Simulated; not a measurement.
The inner images of a band of CH5BSi2 (9 atoms, charge 0, multiplicity 1) are given out of order.

The calculation used an electronic-structure code, RKS PBE0/STO-3G.

Image 0:

```xyz
9
Properties=species:S:1:pos:R:3
B 0.490 2.606 -0.312
Si -0.339 1.105 0.064
C 0.485 -0.507 0.128
Si -0.259 -2.016 0.117
H 1.027 3.639 -0.317
H -1.769 1.066 -0.130
H 1.573 -0.479 0.196
H 0.482 -3.248 0.206
H -1.690 -2.164 0.047
```

Image 6:

```xyz
9
Properties=species:S:1:pos:R:3
B -0.447 2.109 -0.762
Si 0.392 1.196 0.471
C 0.437 -0.605 0.656
Si -0.289 -1.786 -0.297
H -0.988 2.739 -1.576
H 1.118 1.949 1.465
H 1.024 -0.948 1.511
H -0.159 -3.193 -0.017
H -1.087 -1.461 -1.450
```

Q: Put them in order from the first end to the last, with their energies above the first end.
A.
```xyz
9
Properties=species:S:1:pos:R:3
B -0.228 2.109 -0.857
Si 0.200 1.200 0.570
C 0.441 -0.598 0.656
Si -0.265 -1.786 -0.301
H -0.431 2.742 -1.811
H 0.300 1.918 1.819
H 1.130 -0.927 1.436
H 0.063 -3.183 -0.170
H -1.209 -1.474 -1.342
```
B.
```xyz
9
Properties=species:S:1:pos:R:3
B 0.422 2.503 -0.511
Si -0.300 1.135 0.339
C 0.507 -0.498 0.354
Si -0.233 -1.961 -0.017
H 0.957 3.511 -0.751
H -1.744 1.082 0.297
H 1.567 -0.509 0.612
H 0.448 -3.228 0.057
H -1.624 -2.036 -0.381
```
C.
```xyz
9
Properties=species:S:1:pos:R:3
B 0.212 2.246 -0.782
Si -0.170 1.198 0.573
C 0.445 -0.536 0.658
Si -0.135 -1.829 -0.236
H 0.660 3.073 -1.471
H -1.452 1.434 1.203
H 1.263 -0.728 1.356
H 0.385 -3.169 -0.112
H -1.208 -1.689 -1.188
```
D.
```xyz
9
Properties=species:S:1:pos:R:3
B -0.005 2.150 -0.867
Si 0.014 1.204 0.602
C 0.444 -0.573 0.665
Si -0.182 -1.796 -0.296
H 0.201 2.869 -1.759
H -0.726 1.722 1.733
H 1.187 -0.854 1.415
H 0.258 -3.166 -0.197
H -1.191 -1.556 -1.295
```
E.
```xyz
9
Properties=species:S:1:pos:R:3
B 0.327 2.378 -0.657
Si -0.238 1.170 0.493
C 0.498 -0.510 0.529
Si -0.189 -1.892 -0.131
H 0.829 3.307 -1.150
H -1.661 1.214 0.756
H 1.475 -0.604 1.006
H 0.417 -3.198 -0.038
H -1.459 -1.865 -0.809
```

A: B (+0.048 eV), E (+0.159 eV), C (+0.220 eV), D (+0.165 eV), A (+0.072 eV).

Run time: 24 s on 1 thread of AMD EPYC 9R45 96-Core Processor (Zen 5), on a shared host, peak memory 0.12 GiB.
